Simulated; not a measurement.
The numbers below are computed, except where a source is named.
Ionisation ladder of rubidium, from Rb XXIV to Rb XXXIV. Each ion is in the ground configuration listed by NIST, and IE = E(next ion) - E(this ion). Level of theory: Dirac Kohn-Sham, PBE, spin-unpolarised, spherical densities, point nucleus; open shells fill j = l - 1/2 first (a radial shooting solver on a logarithmic mesh with Libxc functionals).

[
 {"species": "Rb XXIV", "configuration": "[Ne] 3s2 3p2", "IE, Delta-SCF (eV)": "1080.4", "-e(HOMO) (eV)": "1053.7", "HOMO": "3p1/2", "<r> HOMO (bohr)": "0.424", "IE, NIST (eV)": "1080", "kind": "semi-emp.", "error (eV)": "+0.4"},
 {"species": "Rb XXV", "configuration": "[Ne] 3s2 3p1", "IE, Delta-SCF (eV)": "1134.2", "-e(HOMO) (eV)": "1107.3", "HOMO": "3p1/2", "<r> HOMO (bohr)": "0.419", "IE, NIST (eV)": "1125", "kind": "semi-emp.", "error (eV)": "+9.2"},
 {"species": "Rb XXVI", "configuration": "[Ne] 3s2", "IE, Delta-SCF (eV)": "1244.8", "-e(HOMO) (eV)": "1219.2", "HOMO": "3s1/2", "<r> HOMO (bohr)": "0.431", "IE, NIST (eV)": "1243", "kind": "semi-emp.", "error (eV)": "+2.3"},
 {"species": "Rb XXVII", "configuration": "[Ne] 3s1", "IE, Delta-SCF (eV)": "1296.3", "-e(HOMO) (eV)": "1270.4", "HOMO": "3s1/2", "<r> HOMO (bohr)": "0.427", "IE, NIST (eV)": "1294.6", "kind": "semi-emp.", "error (eV)": "+1.7"},
 {"species": "Rb XXVIII", "configuration": "[Ne]", "IE, Delta-SCF (eV)": "3134.9", "-e(HOMO) (eV)": "3059.8", "HOMO": "2p3/2", "<r> HOMO (bohr)": "0.153", "IE, NIST (eV)": "3133", "kind": "semi-emp.", "error (eV)": "+1.6"},
 {"species": "Rb XXIX", "configuration": "[He] 2s2 2p5", "IE, Delta-SCF (eV)": "3286.7", "-e(HOMO) (eV)": "3210.4", "HOMO": "2p3/2", "<r> HOMO (bohr)": "0.151", "IE, NIST (eV)": "3281", "kind": "semi-emp.", "error (eV)": "+5.7"},
 {"species": "Rb XXX", "configuration": "[He] 2s2 2p4", "IE, Delta-SCF (eV)": "3440.7", "-e(HOMO) (eV)": "3363.4", "HOMO": "2p3/2", "<r> HOMO (bohr)": "0.149", "IE, NIST (eV)": "3443", "kind": "semi-emp.", "error (eV)": "-2.3"},
 {"species": "Rb XXXI", "configuration": "[He] 2s2 2p3", "IE, Delta-SCF (eV)": "3596.7", "-e(HOMO) (eV)": "3518.4", "HOMO": "2p3/2", "<r> HOMO (bohr)": "0.147", "IE, NIST (eV)": "3600", "kind": "semi-emp.", "error (eV)": "-3.3"},
 {"species": "Rb XXXII", "configuration": "[He] 2s2 2p2", "IE, Delta-SCF (eV)": "3827.2", "-e(HOMO) (eV)": "3746.2", "HOMO": "2p1/2", "<r> HOMO (bohr)": "0.142", "IE, NIST (eV)": "3815", "kind": "semi-emp.", "error (eV)": "+12.2"},
 {"species": "Rb XXXIII", "configuration": "[He] 2s2 2p1", "IE, Delta-SCF (eV)": "3990.0", "-e(HOMO) (eV)": "3908.5", "HOMO": "2p1/2", "<r> HOMO (bohr)": "0.140", "IE, NIST (eV)": "3988", "kind": "semi-emp.", "error (eV)": "+2.0"},
 {"species": "Rb XXXIV", "configuration": "[He] 2s2", "IE, Delta-SCF (eV)": "4224.1", "-e(HOMO) (eV)": "4157.2", "HOMO": "2s1/2", "<r> HOMO (bohr)": "0.165", "IE, NIST (eV)": "4214", "kind": "semi-emp.", "error (eV)": "+10.1"}
]

Reference values: NIST Atomic Spectra Database (exp. = measured, semi-emp. = semi-empirical, theory = theoretical value adopted there). Errors are taken from the NIST values before rounding. The ionisation energy per charge of the ion left behind rises most, in proportion, at Rb XXVIII ([Ne]), from 48.010 to 111.96 eV. Against the entries that are not theoretical the mean signed error is +0.2 % and the largest +0.8 %. Spin polarisation and multiplet splitting are left out, so open shells lie too high by an amount that depends on their filling.

Beside tabulated values, note that spin-unpolarised runs miss the spin-polarisation part of the exchange energy of open shells.

Timing: 12 timed runs behind this needed 0.03 to 3.4 s of wall time each (median 0.05 s), on one thread (processor not recorded).
